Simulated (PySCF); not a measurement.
C4H7NO, SMILES C(O)/C=N/C=C.

The structure is a stationary point at ωB97X-D3(BJ)/def2-SVP. The structure was generated by enumeration; whether it is a known compound was not checked. The values are those of a single conformer.

Two levels are set side by side: PBE/def2-TZVP (PySCF) and HF/def2-TZVP (PySCF). Same geometry, gas phase. Differences are taken from unrounded values.

```
quantity                        HF
---------------------------  -----
orbital gap (eV)             12.01
highest occupied level (eV)  -9.34
lowest empty level (eV)       2.67
dipole moment (D)             0.99
mean polarisability (bohr³)   64.4
```

Task: What does PBE give, and how far is it from HF? (Estimate from the structure and the level; the computed values follow.)

Result: 
```
quantity                       PBE  PBE minus HF
---------------------------  -----  ------------
orbital gap (eV)              3.89         -8.12
highest occupied level (eV)  -6.11          3.23
lowest empty level (eV)      -2.22         -4.89
dipole moment (D)             0.94         -0.04
mean polarisability (bohr³)   70.3           5.9
```

PBE's occupied levels lie high since its potential decays too fast outside the molecule; exact exchange lowers them and widens the gap. Loosely held outer electrons make PBE densities more polarisable. Differences between two approximate levels are no errors against the true value.

Rough cost on one machine, each run with all the roots and properties that it gave: HF against PBE about 1/3.
